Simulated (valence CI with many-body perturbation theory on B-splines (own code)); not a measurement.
**Sensitivity of CI+MBPT for Ta LXVII**

Calculated by valence CI with perturbative core correlation (CI+MBPT): five valence electrons over a frozen Dirac-Fock core [He], radial functions for each j: 6 s, 6 p, 5 d, 3 f, 1 g, with the one-electron correlation potential Σ1 (screened to all orders), the two-electron term Σ2, the three-electron term Σ3, Breit, model QED; selected single and double excitations, second order for the rest, scaled by the run's own slope (own B-spline code, finite nucleus).

No measured spectrum was set against this ion. As an estimate, large intervals hold to a few tenths of a per cent, small ones and those within an open d or f shell to about a per cent. Among the levels kept, up to 1800 cm⁻¹ of a level comes from second order outside the variational space, and about a tenth of that is noise between levels of different J, which matters for small intervals.

The reference run has the lowest level (2s^2 2p1/2^2 2p3/2) J=3/2 and an ionisation energy of 16153.6 eV. Its largest variational space holds 10000 state functions.

Levels are named by their leading jj configuration (3d3/2^4 stands for four electrons in 3d with j = 3/2), which in mixed levels can hold well under half, so a name can repeat and another be missing. Letters in brackets count levels of one name in rising energy.

Changed runs:
A. averaging of valence orbitals over low configurations on → off
B. hole-hole ladder in Σ2 on → off
C. correlating orbitals by l 3 3 3 2 1 → 4 4 0 0 0; scale of Σ1 1 → 0; scale of Σ2 1 → 0; three-electron term on → off
D. size limit of the variational space 10000 → 100; second order for the rest on → off (bad on purpose)

Excitation energies of the reference run in × 10³ cm⁻¹, and shifts in cm⁻¹:

```tsv
Level	Reference	A	B	C	D
(2s^2 2p1/2 2p3/2^2) J=3/2	10503	-6.9	-61	-2066	-2000
(2s^2 2p1/2 2p3/2^2) J=5/2	10689	-22	-62	-228	-1955
(2s^2 2p1/2 2p3/2^2) J=1/2	11104	+26	+35	-1220	-1146
(2s 2p1/2^2 2p3/2^2) J=5/2	13237	+105	-199	+5880	+1736
(2s 2p1/2^2 2p3/2^2) J=1/2	14078	+145	-99	+10080	+8213
(2s 2p1/2^2 2p3/2^2) J=3/2	14088	+105	-199	+14183	+6496
(2s^2 2p3/2^3) J=3/2	21630	+14	-27	-3383	+218
(2s 2p1/2 2p3/2^3) J=3/2 [a]	23960	+104	-214	+2851	+1309
(2s 2p1/2 2p3/2^3) J=5/2	24290	+99	-214	+6961	+2185
(2s 2p1/2 2p3/2^3) J=1/2	24803	+110	-213	+10977	+2758
(2s 2p1/2 2p3/2^3) J=3/2 [b]	24871	+97	-214	+12198	+7513
(2p1/2^2 2p3/2^3) J=3/2	27888	+198	-124	+26446	+17678
Ionisation energy (eV)	16153.6	-0.0032	-0.0001	-1.1	-2.1
```

Time and hardware: 5 timed runs behind this needed 2.5 to 14 s of wall time each (median 14 s), on one thread of Arm Neoverse V1. The hosts were shared, so the times are rough.
